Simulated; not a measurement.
Reactions of C₂H₆N₂S (`CSC(=N)N`).

Gas-phase electronic energies from the program, PBE0-D4/def2-TZVP geometries. CCSD(T)/CBS is the MP2 limit (def2-TZVPP, def2-QZVPP) plus CCSD(T) − MP2 in def2-TZVPP, frozen cores. This one scheme is used for every species. Functionals use def2-TZVPP. def2 core potentials past Kr. For Au outer-core shells are correlated without core-valence functions, which leaves a few kJ/mol of doubt a bond. Each species was taken in one conformer, which may not be the lowest.

```
                                                 reaction  ωB97M-V (kJ/mol)  ωB97X-V (kJ/mol)  MP2/CBS(def2) (kJ/mol)  CCSD(T)/CBS(def2) (kJ/mol)
         `CSC(=N)N` + `[SH][Au]` → `C[S][Au]` + `N=C(N)S`                15                14                       8                           9
                   `CSC(=N)N` + `BO` → `N=C(N)BO` + CH₃SH               -30               -29                     -23                         -30
                     `CSC(=N)N` + H₂O → `N=C(N)O` + CH₃SH                -7               -11                      14                           5
`CSC(=N)N` + `N=C1O[SiH]1O` → `CO[SiH]1OC1=N` + `N=C(N)S`                46                43                      56                          48
```

Largest T1 diagnostic: 0.025, for `[SH][Au]`, so its coupled-cluster energy is less sure.

Wall-clock times of runs on species here (3 to 11 atoms): PBE0-D4/def2-TZVPP single point (11 runs), 0.2 to 3 s each; PBE0-D4/def2-TZVP vibrational analysis (8 runs), 0.8 s to 1.9 min each. They ran on 2 to 4 threads of various AMD EPYC, Arm Neoverse and Intel Xeon processors (where recorded). Some hosts were shared, and the program was a development build.
